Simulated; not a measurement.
The numbers below are computed, except where a source is named.
Question: The mean radii <r> (bohr) of the occupied orbitals of an atom or ion are listed with their occupations. Code: a radial shooting solver on a logarithmic mesh with Libxc functionals. Model: Dirac Kohn-Sham, PBE, spin-unpolarised, spherical densities, point nucleus.

orbital  occ.      <r>
1s1/2       2  0.01341
2s1/2       2  0.05521
2p1/2       2  0.04466
2p3/2       4  0.05483
3s1/2       2   0.1382
3p1/2       2   0.1290
3p3/2       4   0.1450
3d3/2     1.2   0.1236
3d5/2     1.8   0.1283

Name the element and its charge. Open shells, if any, are shared by 2j + 1.

Answer: Z = 93, neptunium, charge +72: Np72+ in [Ar] 3d3. The 1s radius gives Z: for a bare nucleus <r> = (2 gamma + 1)/(2Z) with gamma = sqrt(1 - (Z/c)^2), 0.01327 bohr for Z = 93, and screening makes it slightly larger (0.01341 here). The occupations add up to 21, and the charge is Z minus that.

Cost: the run behind this needed 0.09 s of wall time on one thread (processor not recorded).
